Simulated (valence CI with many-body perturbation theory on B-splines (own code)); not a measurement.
The numbers below are computed, except where a source is named.
## Es⁷⁸⁺: magnetic and hyperfine properties of the levels

Level of theory: valence CI with perturbative core correlation (CI+MBPT): three valence electrons over a frozen Dirac-Fock core [Ar], radial functions for each j: 9 s, 9 p, 10 d, 8 f, 5 g, 3 h, 1 i, with the one-electron correlation potential Σ1 (screened to all orders), the two-electron term Σ2, the three-electron term Σ3, Breit, model QED; selected single and double excitations, second order for the rest (own B-spline code, finite nucleus).

The last digits are not significant, and no measured levels were compared; by estimate large intervals hold to a few tenths of a per cent, small ones and those within an open d or f shell to about a per cent. Only levels of the ground parity were solved; by the run's estimate the other parity begins above the list, which can be wrong where configurations are misplaced.

A/g_I is the dipole constant over the nuclear g factor μ/I (μ in nuclear magnetons, uniformly magnetised nucleus), B/Q the quadrupole constant per barn. Both hold the static response of the core; the bare values leave it out. Large factors of s and p1/2 electrons are usually good to 5 to 10 %; those of open d and f shells near neutrality can be off by tens of per cent, and small factors of p3/2, d and f electrons come from cancelling terms and can be off by a factor of two or in sign, in half-filled shells by more. B is blank for J = 1/2, where it vanishes, and for nearly pure S terms. Energies count from the lowest level.

Levels are named by their leading jj configuration (3d3/2^4 stands for four electrons in 3d with j = 3/2), which in mixed levels can hold well under half, so a name can repeat and another be missing. Letters in brackets count levels of one name in rising energy.

```json
{"Level": "(3d3/2^3) J=3/2", "E (cm⁻¹)": "0", "g": "0.751", "A/g_I (MHz)": "313000", "A/g_I bare": "312000", "B/Q (MHz/b)": "-225000", "B/Q bare": "-226000"}
{"Level": "(3d3/2^2 3d5/2) J=5/2 [a]", "E (cm⁻¹)": "2232200", "g": "1.049", "A/g_I (MHz)": "174000", "A/g_I bare": "175000", "B/Q (MHz/b)": "-123000", "B/Q bare": "-124000"}
{"Level": "(3d3/2^2 3d5/2) J=3/2", "E (cm⁻¹)": "2301500", "g": "1.132", "A/g_I (MHz)": "138000", "A/g_I bare": "140000", "B/Q (MHz/b)": "-25400", "B/Q bare": "-25400"}
{"Level": "(3d3/2^2 3d5/2) J=9/2", "E (cm⁻¹)": "2326300", "g": "1.006", "A/g_I (MHz)": "200000", "A/g_I bare": "201000", "B/Q (MHz/b)": "236000", "B/Q bare": "236000"}
{"Level": "(3d3/2^2 3d5/2) J=7/2", "E (cm⁻¹)": "2344800", "g": "1.013", "A/g_I (MHz)": "194000", "A/g_I bare": "195000", "B/Q (MHz/b)": "102000", "B/Q bare": "102000"}
{"Level": "(3d3/2^2 3d5/2) J=1/2", "E (cm⁻¹)": "2364000", "g": "1.744", "A/g_I (MHz)": "-155000", "A/g_I bare": "-148000", "B/Q (MHz/b)": "", "B/Q bare": ""}
{"Level": "(3d3/2^2 3d5/2) J=5/2 [b]", "E (cm⁻¹)": "2661500", "g": "1.177", "A/g_I (MHz)": "118000", "A/g_I bare": "121000", "B/Q (MHz/b)": "380000", "B/Q bare": "381000"}
```

Timing: the run behind this took 26 s of wall time on one thread of Arm Neoverse V2. The host was shared, so the time is rough.
